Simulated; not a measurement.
`BC[SiH2]CF` + `CC(C)N` → `BNC(C)C` + `C[SiH2]CF`  (ligand exchange at a B–C bond)

Calculated with an electronic-structure code (gas phase, PBE0-D4/def2-TZVP geometries, no zero-point term in ΔE). CBS: MP2 limit from def2 TZ/QZ plus the TZ coupled-cluster correction, frozen cores. DFT in def2-TZVPP. B3LYP here is the variant with VWN-RPA as its local correlation; programs differ in this. HSE06 is defined as in plane-wave codes. Each species was taken in one conformer, which may not be the lowest.

`BC[SiH2]CF`:

Cartesian coordinates in Å:
```
B -1.891 1.320 -0.007
C -1.142 -0.004 -0.189
Si 0.667 0.307 0.257
C 1.648 -1.289 -0.030
F 1.497 -1.717 -1.345
H -1.924 2.128 -0.891
H -2.395 1.598 1.044
H -1.084 -0.363 -1.223
H -1.460 -0.810 0.480
H 1.242 1.391 -0.580
H 0.824 0.667 1.693
H 1.302 -2.092 0.631
H 2.716 -1.136 0.160
```

`CC(C)N`:

Cartesian coordinates in Å:
```
C 0.207 -0.462 1.293
C -0.030 0.357 0.038
C 0.803 -0.154 -1.123
N -1.441 0.273 -0.321
H -0.393 -0.088 2.128
H -0.070 -1.505 1.118
H 1.256 -0.423 1.593
H 0.284 1.394 0.248
H 1.869 -0.107 -0.890
H 0.631 0.441 -2.024
H 0.537 -1.191 -1.347
H -2.021 0.633 0.428
H -1.633 0.833 -1.142
```

`BNC(C)C`:

Z-matrix (Å, degrees):
```
C
N 1 1.452
C 1 1.521 2 110.8
C 1 1.521 2 110.8 3 -124.3
H 1 1.094 2 105.9 3 117.9
B 2 1.382 1 127.4 3 -117.1
H 2 1.011 1 113.2 3 62.8
H 3 1.091 1 110.8 2 57.6
H 3 1.092 1 110.9 2 178.3
H 3 1.095 1 110.7 2 -62.3
H 4 1.092 1 110.9 2 -178.2
H 4 1.095 1 110.7 2 62.3
H 4 1.091 1 110.8 2 -57.6
H 6 1.199 2 118.9 1 -0.0
H 6 1.197 2 118.9 1 179.9
```

`C[SiH2]CF`:

```xyz
11

C     1.167    0.736   -0.774
Si   -0.430   -0.212   -0.592
C    -0.769   -0.601    1.232
F    -0.797    0.578    1.977
H     1.347    1.005   -1.817
H     2.016    0.143   -0.424
H     1.128    1.655   -0.186
H    -1.573    0.571   -1.134
H    -0.371   -1.520   -1.304
H     0.011   -1.246    1.654
H    -1.729   -1.110    1.367
```

| level | ΔE (kcal/mol) | difference from CCSD(T)/CBS |
| --- | --- | --- |
| LDA (SPW92) | -34.8 | -2.2 |
| revPBE-D4 | -32.4 | 0.2 |
| BLYP-D4 | -34.2 | -1.6 |
| r2SCAN-D4 | -32.9 | -0.3 |
| B97M-V | -32.2 | 0.4 |
| PBE0-D4 | -32.6 | 0.0 |
| B3LYP-D4 | -34.0 | -1.4 |
| r2SCANh-D4 | -32.8 | -0.2 |
| r2SCAN0-D4 | -32.6 | 0.0 |
| HSE06-D4 | -32.6 | 0.0 |
| CAM-B3LYP-D4 | -34.5 | -1.9 |
| ωB97M-V | -32.9 | -0.3 |
| B2PLYP | -33.8 | -1.2 |
| PBE-QIDH | -32.5 | 0.1 |
| PBE | -33.0 | -0.4 |
| revPBE | -32.5 | 0.1 |
| BLYP | -34.4 | -1.8 |
| r2SCAN | -32.8 | -0.2 |
| PBE0 | -32.6 | 0.0 |
| B3LYP | -34.1 | -1.5 |
| r2SCANh | -32.7 | -0.1 |
| r2SCAN0 | -32.6 | 0.0 |
| HSE06 | -32.6 | 0.0 |
| BHLYP | -33.6 | -1.0 |
| CAM-B3LYP | -34.5 | -1.9 |
| LC-ωPBE | -32.9 | -0.3 |
| RPA@PBE/def2-TZVPP | -32.8 | -0.2 |
| HF/def2-SVP | -34.3 | -1.7 |
| MP2/def2-SVP | -36.9 | -4.3 |
| CCSD/def2-SVP | -36.4 | -3.8 |
| HF/def2-TZVPP | -32.4 | 0.2 |
| MP2/def2-TZVPP | -33.1 | -0.5 |
| SCS-MP2/def2-TZVPP | -33.1 | -0.5 |
| CCSD(T)/def2-TZVPP | -33.0 | -0.4 |
| HF/def2-QZVPP | -32.3 | 0.3 |
| MP2/def2-QZVPP | -32.8 | -0.2 |
| SCS-MP2/def2-QZVPP | -32.9 | -0.3 |
| HF/CBS(def2) | -32.3 | 0.3 |
| MP2/CBS(def2) | -32.7 | -0.1 |
| CCSD/CBS(def2) | -32.4 | 0.2 |
| CCSD(T)/CBS | -32.6 | 0 |

Largest T1 diagnostic among the species: 0.011.

From BLYP to BHLYP (50 % exact exchange), in def2-TZVPP and without D4, ΔE moves by +0.7 kcal/mol. At CCSD(T), def2-SVP lies −4.2 kcal/mol from the extrapolated value and def2-TZVPP −0.4 kcal/mol. Leaving LDA and LC-ωPBE aside and taking each functional with its dispersion term where it has one, the values spread over 2.3 kcal/mol, from CAM-B3LYP-D4 to B97M-V. LDA lies −1.7 kcal/mol from PBE without D4.

CCSD(T)/CBS has its own doubt, a few kJ/mol and more with outer-core shells, so smaller differences from it don't rank the levels.

Wall-clock times of runs on species here (11 to 15 atoms): BLYP-D4/def2-TZVPP single point (4 runs), 1.8 to 2.8 s each; PBE-D4/def2-TZVPP single point (4 runs), 2.1 to 3.5 s each; r2SCANh-D4/def2-TZVPP single point (4 runs), 3.6 to 7 s each; CCSD(T)/def2-SVP single point (4 runs), 3.2 to 7.5 s each; PBE0-D4/def2-TZVP relaxation (4 runs), 14 to 43 s each; CCSD(T)/def2-TZVPP single point (4 runs), 1.7 to 11 min each. They ran on 2 to 4 threads of Arm Neoverse V1 or Arm Neoverse V2. The hosts were shared, so the times are rough. The program was a development build.
